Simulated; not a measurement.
Isolated molecules relaxed with PBE0-D4/def2-TZVP; ΔE leaves out vibrations. CBS: MP2 limit from def2 TZ/QZ plus the TZ coupled-cluster correction, frozen cores. This one scheme is used for every species. Functionals use def2-TZVPP. B3LYP here is the variant with VWN-RPA as its local correlation; programs differ in this. For Ge outer-core shells are correlated without core-valence functions, which leaves a few kJ/mol of doubt a bond. Scalar relativity is left out up to krypton. Each species was taken in one conformer, which may not be the lowest.

`[NH2][AlH][AlH][GeH3]` + CH₃OH → `C[O][AlH][GeH3]` + `[NH2][AlH2]`  (cleavage of the Al–Al bond)

Question: Is it downhill or uphill in electronic energy at CCSD(T)/CBS, and by how much? (Estimate.)

Answer: Computed: Downhill: ΔE = -132.5 kJ/mol.

Question: What do these levels give: PBE0, B3LYP, HF/def2-TZVPP, MP2/def2-TZVPP, CCSD(T)/def2-TZVPP, HF/def2-QZVPP? (An estimate is asked.)

Answer: the program gave: PBE0 -118.0, B3LYP -139.2, HF/def2-TZVPP -144.2, MP2/def2-TZVPP -145.2, CCSD(T)/def2-TZVPP -132.8, HF/def2-QZVPP -145.9 kJ/mol.

Largest T1 diagnostic among the species: 0.013.

Wall times of runs on species here (6 to 11 atoms): PBE0-D4/def2-TZVPP single point (4 runs), 1.2 to 3.6 s each on 2 to 4 threads; CCSD(T)/def2-QZVPP single point (2 runs), 77 to 87 s each on 2 threads. They ran on AMD EPYC 9R45 or Arm Neoverse V1 (where recorded). Some hosts were shared, so the times are rough. The program was a development build.
